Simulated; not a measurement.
C7H7, charge +1, singlet, geometry from GFN2-xTB (a state made from the parent by changing its charge); B3LYP/6-31G run with an electronic-structure code.

The program was given this input:
Input:
```yaml
crystal:
  periodic: [false, false, false]
  atoms:
    - {symbol: C, position_ang: [2.45724885, 0.07247037, 0.29911185]}
    - {symbol: C, position_ang: [0.99650364, -0.02105102, 0.11433441]}
    - {symbol: C, position_ang: [0.16754823, -1.04043041, -0.05353149]}
    - {symbol: C, position_ang: [-1.11023011, -1.33331955, -0.22560119]}
    - {symbol: C, position_ang: [-1.88058950, -0.15144632, -0.23411092]}
    - {symbol: C, position_ang: [-1.23284951, 1.05981521, -0.07258126]}
    - {symbol: C, position_ang: [0.13044809, 1.12322324, 0.09256531]}
    - {symbol: H, position_ang: [2.73765242, -0.38849595, 1.24711163]}
    - {symbol: H, position_ang: [2.96828971, -0.46859874, -0.49690543]}
    - {symbol: H, position_ang: [2.79229410, 1.10532260, 0.29963118]}
    - {symbol: H, position_ang: [-1.55625303, -2.30561255, -0.34638888]}
    - {symbol: H, position_ang: [-2.94793155, -0.24089871, -0.36705030]}
    - {symbol: H, position_ang: [-1.80766655, 1.97601840, -0.07662313]}
    - {symbol: H, position_ang: [0.64513671, 2.06669590, 0.21910488]}
basis:
  gaussian:
    orbitals: 6-31G
hamiltonian:
  xc: b3lyp
total_charge: 1
```

### Question
Predict the main parts of the log of this run.

### Answer

```
Functional definition: B3LYP
1113 factors; integrals over basis functions are off by at most 2.4e-4 eV
mean field evaluation 1: about -7350.4929 eV, gradient 6.3e1 eV
mean field evaluation 2: about -7343.3691 eV, gradient 8.1e1 eV
mean field evaluation 4: about -7360.9385 eV, gradient 4.3e0 eV
mean field evaluation 8: about -7361.2648 eV, gradient 9.7e-1 eV
mean field evaluation 16: about -7361.2677 eV, gradient 1.4e-4 eV
mean field -7361.26765414 eV, -270.5215966432 hartree, gradient 4.4e-5 eV, S^2 0.000000; 0 other end points of the search recorded, 0 dependent functions left out
reference -7361.26787068 eV, -270.5216046010 hartree; 24, 24 occupied and 53, 53 virtual orbitals, 1113 factors
Total energy: -7361.26787068 eV, -270.5216046010 hartree
```
